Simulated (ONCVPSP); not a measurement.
## Logarithmic derivatives: Fr (Z = 87), ONCV

* Element: francium
* Generator: ONCVPSP 4.0.1
* Type: optimised norm-conserving Vanderbilt (ONCV)
* Functional: PBE
* Relativity: scalar-relativistic
* Frozen core: [Xe] 4f14 5d10
* Valence charge: 9
* Reference configuration: 6s2 6p6 6d0.5 7s0.5
* Partial waves: 6s+7s: rc 2.90 bohr, ncon 5, nbas 9, qcut 5.3 1/bohr, 2 projectors; 6p: rc 3.35 bohr, ncon 3, nbas 7, qcut 5 1/bohr, 2 projectors, debl 2.9 Ha; 6d: rc 4.00 bohr, ncon 3, nbas 6, qcut 2 1/bohr, 1 projector
* Local potential: polynomial inside 2.70 bohr (lpopt 5, dvloc0 6 Ha)
* Core correction: Teter function, fcfact 1.5, rcfact 1.65

The phase is arctan(r·R′/R) of the radial function R(r), unwrapped; energies in Ha, scanned from -3 to 5 Ha. A pole is an energy at which the radial function vanishes at the test radius. The pseudo phase is shifted by a multiple of π to meet the all-electron one at the reference energy, and phase errors are pseudo minus all-electron; the curves can meet again beyond the range given. Levels narrower than the energy grid can be missing from the lists of poles. Where the grid stepped over a known ghost or core level, its pole and its step of π were put in at the level’s energy.

```
channel  radius (bohr)  reference energy (Ha)      poles, all-electron     poles, pseudo  unbroken range about the reference energy with phases within 0.05 rad  phase error 1 Ha above the reference energy (rad)
      s           2.95                  -0.09              -0.94, 2.10       -0.94, 2.15                                                              below 3.3                                             +0.003
      p           3.41                  -0.46              -0.32, 1.89       -0.32, 1.89                                                              below 0.5                                             -0.054
      d           4.05                  -0.02  -2.13, 0.30, 1.87, 4.29  0.32, 2.23, 4.90                                                            -2.1 to 0.6                                             +0.843
```

Phases in the d channel:

| E (Ha) | all-electron | pseudo |
| --- | --- | --- |
| -2.98 | 4.599 | 1.458 |
| -2.76 | 4.594 | 1.452 |
| -2.54 | 4.588 | 1.447 |
| -2.32 | 4.582 | 1.440 |
| -2.10 | 1.433 | 1.432 |
| -1.88 | 1.423 | 1.423 |
| -1.66 | 1.412 | 1.412 |
| -1.44 | 1.397 | 1.398 |
| -1.22 | 1.379 | 1.379 |
| -1.00 | 1.353 | 1.353 |
| -0.78 | 1.314 | 1.314 |
| -0.56 | 1.245 | 1.246 |
| -0.34 | 1.083 | 1.085 |
| -0.12 | 0.279 | 0.282 |
| 0.10 | -1.280 | -1.278 |
| 0.32 | -1.584 | -1.575 |
| 0.54 | -1.767 | -1.734 |
| 0.76 | -2.187 | -1.984 |
| 0.98 | -3.975 | -3.114 |
| 1.20 | -4.468 | -4.279 |
| 1.42 | -4.597 | -4.509 |
| 1.64 | -4.663 | -4.600 |
| 1.86 | -4.711 | -4.653 |
| 2.08 | -4.754 | -4.691 |
| 2.30 | -4.806 | -4.723 |
| 2.52 | -4.893 | -4.755 |
| 2.74 | -5.155 | -4.793 |
| 2.96 | -6.935 | -4.850 |
| 3.18 | -7.591 | -4.974 |
| 3.40 | -7.717 | -5.576 |
| 3.62 | -7.773 | -7.380 |
| 3.84 | -7.807 | -7.659 |
| 4.06 | -7.832 | -7.743 |
| 4.28 | -7.854 | -7.787 |
| 4.50 | -7.874 | -7.815 |
| 4.72 | -7.897 | -7.838 |
| 4.94 | -7.926 | -7.857 |

The ONCVPSP run behind this took 5.1 s of wall time on one thread (processor not recorded).
